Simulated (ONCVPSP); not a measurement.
# nobelium ONCV: all-electron and pseudo phase curves

No, optimised norm-conserving Vanderbilt (ONCV), made with ONCVPSP 4.0.1 (PBE, fully relativistic). Core [Xe] 4f14 5d10 5f13, reference 6s2 6p6 6d1 7s2. Waves: 6s+7s: rc 2.05 bohr, ncon 5, nbas 8, qcut 7.4 1/bohr, 3 projectors, debl 3.9 Ha; 6p: rc 2.30 bohr, ncon 4, nbas 7, qcut 6.5 1/bohr, 2 projectors, debl 2.5 Ha; 6d: rc 2.90 bohr, ncon 3, nbas 8, qcut 5.4 1/bohr, 2 projectors, debl 3.5 Ha. Local part: polynomial inside 1.90 bohr (lpopt 5, dvloc0 0 Ha). Core correction: Teter function, fcfact 6, rcfact 1.25.

Open shells are filled in proportion to 2j + 1.

The phase is arctan(r·R′/R) of the radial function R(r), unwrapped; energies in Ha, scanned from -4 to 5 Ha. A pole is an energy at which the radial function vanishes at the test radius. The pseudo phase is shifted by a multiple of π to meet the all-electron one at the reference energy, and phase errors are pseudo minus all-electron; the curves can meet again beyond the range given. Levels narrower than the energy grid can be missing from the lists of poles.

```
channel  radius (bohr)  reference energy (Ha)  poles, all-electron  poles, pseudo  unbroken range about the reference energy with phases within 0.05 rad  phase error 1 Ha above the reference energy (rad)
      s           2.08                  -0.19          -2.31, 4.03    -2.31, 4.03                                                        the whole range                                             +0.000
   p3/2           2.33                  -0.94          -0.56, 4.46    -0.56, 4.41                                                        the whole range                                             -0.000
   p1/2           2.33                  -1.57          -1.42, 3.35    -1.42, 3.23                                                              below 4.2                                             -0.003
   d5/2           2.94                  -0.04           0.41, 3.32     0.41, 3.32                                                              below 1.4                                             -0.005
   d3/2           2.94                  -0.07           0.33, 3.17     0.32, 3.17                                                              below 4.7                                             -0.005
```

Phases in the d3/2 channel:

| E (Ha) | all-electron | pseudo |
| --- | --- | --- |
| -3.98 | 1.432 | 1.432 |
| -3.50 | 1.421 | 1.421 |
| -3.02 | 1.408 | 1.408 |
| -2.54 | 1.389 | 1.389 |
| -2.06 | 1.364 | 1.364 |
| -1.58 | 1.324 | 1.324 |
| -1.10 | 1.249 | 1.249 |
| -0.62 | 1.031 | 1.031 |
| -0.14 | -0.749 | -0.749 |
| 0.34 | -1.580 | -1.581 |
| 0.82 | -1.854 | -1.857 |
| 1.30 | -2.888 | -2.921 |
| 1.78 | -4.346 | -4.352 |
| 2.26 | -4.571 | -4.572 |
| 2.74 | -4.660 | -4.660 |
| 3.22 | -4.718 | -4.718 |
| 3.70 | -4.774 | -4.774 |
| 4.18 | -4.850 | -4.852 |
| 4.66 | -5.044 | -5.069 |

The ONCVPSP run behind this took 7.9 s (wall time) on one thread (processor not recorded).
